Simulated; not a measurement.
Reactions of C2H5NO (`CN=CO`).

Isolated molecules relaxed with PBE0-D4/def2-TZVP; ΔE leaves out vibrations. CCSD(T)/CBS is the MP2 limit (def2-TZVPP, def2-QZVPP) plus CCSD(T) − MP2 in def2-TZVPP, frozen cores. This one scheme is used for every species. Double bonds are as drawn, so ΔE can hold a change between cis and trans. Functionals use def2-TZVPP. Elements past krypton have def2 core potentials. For Se, Sn outer-core shells are correlated without core-valence functions, which leaves a few kJ/mol of doubt a bond. Scalar relativity is left out up to krypton. One conformer a species, not always the lowest.

| reaction | ωB97M-V (kcal/mol) | CCSD(T)/CBS(def2) (kcal/mol) |
| --- | --- | --- |
| `C/N=C/O` + `[AlH2][SeH]` → `C/N=C\[Se][AlH2]` + H₂O | 7.6 | 3.7 |
| `C/N=C/O` + NH₃ → `C/N=C\N` + H₂O | 1.5 | 0.2 |
| `C/N=C/O` + `[F][Sn][SH]` → `C[S][Sn][F]` + `N=CO` | -2.4 | -3.0 |
| `C/N=C/O` + `CO[SiH2]S` → `CO[SiH2]SC` + `N=CO` | -4.9 | -5.0 |

Largest T1 diagnostic: 0.016, for `[F][Sn][SH]`.

Wall-clock times of runs on species here: PBE0-D4/def2-TZVP vibrational analysis (10 runs), 0.8 s to 2.5 min each. They ran on 2 to 4 threads of various AMD EPYC, Arm Neoverse and Intel Xeon processors (where recorded), plus one NVIDIA H100 GPU for 2 of the runs. Some shared hosts and GPUs; development build.
